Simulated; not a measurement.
Values are calculated unless marked as measured or tabulated.
Correlation energies from several functionals, in hartree. Species: Ac3+ [Rn]; Bh [Rn] 5f14 6d5 7s2. Level of theory: non-relativistic Kohn-Sham, PBE, spin-polarised, spherical densities, point nucleus (a radial shooting solver on a logarithmic mesh with Libxc functionals). Every spin shell is full or empty, so the densities are truly spherical. Functionals are evaluated on that one density, not self-consistently.

functional     Ac3+       Bh
PW92        -9.1867  -11.543
VWN5        -9.2230  -11.588
Wigner      -4.6735  -5.7123
Chachiyo    -9.0911  -11.424
PBE         -5.4263  -6.9788
PBEsol      -6.0658  -7.7625
P86         -6.0976  -7.8097
AM05        -8.6727  -10.947
revTPSS     -5.4665  -7.0227
SCAN        -5.4476  -7.0509
r2SCAN      -5.4690  -7.0528
B95         -6.7839  -8.7275
Tao-Mo      -5.3099  -6.8544

Of two timed runs behind this, the shorter took 0.43 s of wall time and the longer 0.62 s, on one thread (processor not recorded).
